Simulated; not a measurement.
Values are calculated unless marked as measured or tabulated.
Question: All-electron atom: Rf IV in [Rn] 5f14 7p(1/2: 1, 3/2: 0) (not the ground configuration). Code: a radial shooting solver on a logarithmic mesh with Libxc functionals. Model: Dirac Kohn-Sham, BLYP, spin-unpolarised, spherical densities, finite nucleus; Fermi nuclear charge, rms radius 5.95 fm (estimated from 0.836 A^(1/3) + 0.57 fm). Some entries of the table are withheld. Estimate them.

| orbital | occ. | eigenvalue (hartree) | <r> (bohr) |
|---|---|---|---|
| 1s1/2 | 2 | -5775.592 | 0.01125 |
| 2s1/2 | 2 | -1133.971 | 0.04625 |
| 2p1/2 | 2 | -1100.599 | 0.03662 |
| 2p3/2 | 4 | -836.2548 | 0.04863 |
| 3s1/2 | 2 | -297.8033 | 0.1214 |
| 3p1/2 | 2 | -281.9578 | 0.1130 |
| 3p3/2 | 4 | -219.1385 | 0.1344 |
| 3d3/2 | 4 | -194.2607 | 0.1150 |
| 3d5/2 | 6 | -182.5907 | 0.1211 |
| 4s1/2 | 2 | -81.89374 | 0.2613 |
| 4p1/2 | 2 | -74.37217 | 0.2575 |
| 4p3/2 | 4 | -57.02214 | 0.2977 |
| 4d3/2 | 4 | -45.20720 | 0.2904 |
| 4d5/2 | 6 | -42.20540 | 0.3016 |
| 4f5/2 | 6 | -26.63843 | 0.2826 |
| 4f7/2 | 8 | -25.78549 | 0.2879 |
| 5s1/2 | 2 | -20.19544 | 0.5259 |
| 5p1/2 | 2 | (1) | 0.5389 |
| 5p3/2 | 4 | (2) | 0.6223 |
| 5d3/2 | 4 | -7.66982 | 0.6731 |
| 5d5/2 | 6 | -6.99039 | 0.7008 |
| 6s1/2 | 2 | (3) | 1.141 |
| 6p1/2 | 2 | -2.88443 | (4) |
| 6p3/2 | 4 | -2.11385 | (5) |
| 5f5/2 | 6 | -1.76071 | (6) |
| 5f7/2 | 8 | -1.65022 | (7) |
| 7p1/2 | 1 | -0.82531 | 3.099 |
| 7p3/2 | 0 | -0.70398 | 3.566 |

Answer: 
(1) 5p1/2 eigenvalue (hartree): -16.99607
(2) 5p3/2 eigenvalue (hartree): -12.34183
(3) 6s1/2 eigenvalue (hartree): -3.88624
(4) 6p1/2 <r> (bohr): 1.251
(5) 6p3/2 <r> (bohr): 1.504
(6) 5f5/2 <r> (bohr): 0.9223
(7) 5f7/2 <r> (bohr): 0.9501

Run time: the run behind this took 0.28 s (wall time) on one thread (processor not recorded).
